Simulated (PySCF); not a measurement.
A PySCF script (with the pyscf-properties extension) for the NMR shieldings of `C=C1C(F)=C1[O][GeH3]`, C4H5FGeO, on a GFN2-xTB geometry:

```python
import basis_set_exchange as bse
import numpy as np
from pyscf import gto, dft
from pyscf.prop import nmr

atoms = """
C    -1.801334   -1.113929    0.616741
C    -1.224480    0.065436    0.580352
C    -1.148050    1.485932    0.824741
F    -1.727191    2.576938    1.308842
C    -0.101588    0.937716    0.229481
O     1.093422    1.064781   -0.301579
Ge    2.079581   -0.249220   -1.018905
H    -1.305904   -1.982159    0.215405
H    -2.777650   -1.255175    1.043693
H     1.310711   -0.829033   -2.167257
H     3.262835    0.564382   -1.408052
H     2.340846   -1.266353    0.050510
"""
names = dict.fromkeys(["C", "F", "O", "Ge", "H"], "pcSseg-1")
basis = {el: gto.basis.parse(bse.get_basis(n, elements=[el], fmt="nwchem")) for el, n in names.items()}
mol = gto.M(atom=atoms, basis=basis, charge=0, verbose=0)
mf = dft.RKS(mol, xc="PBE0")
mf.grids.level = 2
mf.grids.alignment = dft.numint.BLKSIZE   # the property module wants whole blocks of grid points
mf.conv_tol = 1e-9
mf.kernel()

calc = nmr.RKS(mf)   # GIAO
C = mf.mo_coeff
Co = C[:, mf.mo_occ > 0]
resp = mf.gen_response(singlet=True, hermi=2)
def vind(x):   # induced exchange potential for any number of trial vectors
    d = np.einsum("pi,xij,qj->xpq", C, 2 * x.reshape(-1, C.shape[1], Co.shape[1]), Co, optimize=True)
    return np.einsum("xpq,pi,qj->xij", resp(d - d.transpose(0, 2, 1)), C, Co, optimize=True).ravel()
mo1, _ = nmr.rhf.solve_mo1(calc, with_cphf=vind)
sigma = calc.kernel(mo1)
for i, s in enumerate(sigma):   # ppm
    print("%2d %-2s %9.2f" % (i, mol.atom_pure_symbol(i), np.trace(s) / 3))
```

Q: What does it print?

A: 
```
 0 C     133.97
 1 C      54.47
 2 C      59.78
 3 F     312.69
 4 C      61.53
 5 O     256.01
 6 Ge   1385.44
 7 H      28.36
 8 H      28.31
 9 H      26.34
10 H      26.74
11 H      26.34
```

These numbers come from an equivalent density-fitted implementation of the same equations, which agrees with the script to about 0.01 ppm for H and up to a few tenths of a ppm for heavy atoms, so last digits may differ.

Relativistic effects, spin–orbit coupling among them, are left out; they matter for Ge and for the light atoms bonded to it.

Size and cost of the density-fitted run: 168 basis functions, 19 s wall time on 1 thread of an Arm Neoverse V1, shared host; peak memory 0.9 GiB.
